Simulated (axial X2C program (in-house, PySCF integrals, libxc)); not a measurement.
## Which molecule has these constants?

Computed with an in-house relativistic program for diatomic molecules, spin-free (one-electron X2C) or two-component (2c: spin–orbit coupling with atomic mean-field Coulomb and Gaunt terms, which also bring small scalar terms), in Dyall basis sets with cores contracted in-house; open shells are unrestricted.

A two-component PBE0 calculation in a Dyall 3-zeta basis gave Re = 3.437 Å, ωe = 76.7 cm⁻¹, De = 0.12 eV, Ω = 3/2.

Problem. Which molecule is it?
A. RbCl⁺
B. HCl⁺
C. KCl⁺
D. FrCl⁺
E. CsCl⁺

Solution. A. The others have HCl⁺ 1.324 Å and 2654.2 cm⁻¹ (Ω = 3/2); CsCl⁺ 3.663 Å and 63.9 cm⁻¹ (Ω = 3/2); KCl⁺ 3.250 Å and 99.3 cm⁻¹ (Ω = 3/2); FrCl⁺ 3.740 Å and 59.0 cm⁻¹ (Ω = 3/2).

Each entry is the lowest single determinant of a limited PBE0 search at one distance. De goes to single-determinant-based atoms at the same level (for ions the charge split of lowest energy) and is withheld (n/a) where an atom does not fit its ground term or J level. Main or longest-lived isotopes. One determinant is a doubtful description, or other states lie close, for RbCl⁺, CsCl⁺, KCl⁺, FrCl⁺; these need not be ground states, and all values refer to the states named. Some light 2c atoms are not at their ground J level, so De misses part of their lowering (0.04 eV or less). The functionals have no current term, which raises determinants with orbital currents. Where the atoms have a lower orbital projection than the molecule, De at mean-field level may be about a tenth of an eV too small.

Cost: 5 timed runs behind this (inputs of 2 atoms) needed 0.99 to 13 s of wall time each (median 3.6 s), on one thread of various AMD EPYC and Arm Neoverse processors (where recorded). Some hosts were shared with other jobs.
